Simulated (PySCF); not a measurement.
Highest harmonic wavenumber (cm⁻¹) of eight silicon and germanium compounds: PBE-D3(BJ) beside ωB97X-D3(BJ), computed with PySCF for isolated molecules in the bases named; differences from unrounded values. The eight are the first of their class met in an unordered collection, after screening for sound electronic states; none was chosen by its value. Each level has its own optimised geometry.

```
molecule                                                           basis  ωB97X-D3(BJ)  PBE-D3(BJ)  difference
--------------------------------------------------------------  --------  ------------  ----------  ----------
GeH7NSi2, SMILES [NH]1[GeH2][SiH2][SiH2]1                       def2-SVP          3657         [?]         [?]
C₅H₈Si, SMILES C#C[C@@H]1C[C@@H]1[SiH3]                         def2-SVP          3486         [?]         [?]
C2H6F2Si, SMILES [C@@H](C)([SiH2]F)F                            def2-SVP          3170        3068        -102
CH5FGeO, SMILES [F][GeH2][O]C                                   def2-SVP          3154        3038        -116
CH10O2Si3, SMILES [Si@@H](O)([SiH3])[Si@H](O)C                  def2-SVP          3928        3747        -181
CH6F2OSi2, SMILES OC([SiH2]F)[SiH2]F                            def2-SVP          3866         [?]         [?]
(silylamino)silyloxymethane (CH9NOSi2), SMILES CO[SiH2]N[SiH3]  def2-SVP          3637        3504        -132
CH3Cl2NSi2, SMILES Cl[Si]1(Cl)C=N[SiH2]1                        def2-SVP          3099        2978        -121
```

Q: Complete the blanks. (An estimate is asked for; the answer gives what the named calculation found.)

A: 
- CH6F2OSi2, SMILES OC([SiH2]F)[SiH2]F, PBE-D3(BJ): 3680
- CH6F2OSi2, SMILES OC([SiH2]F)[SiH2]F, difference: -186
- C₅H₈Si, SMILES C#C[C@@H]1C[C@@H]1[SiH3], PBE-D3(BJ): 3410
- C₅H₈Si, SMILES C#C[C@@H]1C[C@@H]1[SiH3], difference: -76
- GeH7NSi2, SMILES [NH]1[GeH2][SiH2][SiH2]1, PBE-D3(BJ): 3513
- GeH7NSi2, SMILES [NH]1[GeH2][SiH2][SiH2]1, difference: -144

PBE-D3(BJ) lies below ωB97X-D3(BJ) in 8 and above it in 0 of the eight; the mean signed difference is -132 and the largest -186 cm⁻¹.
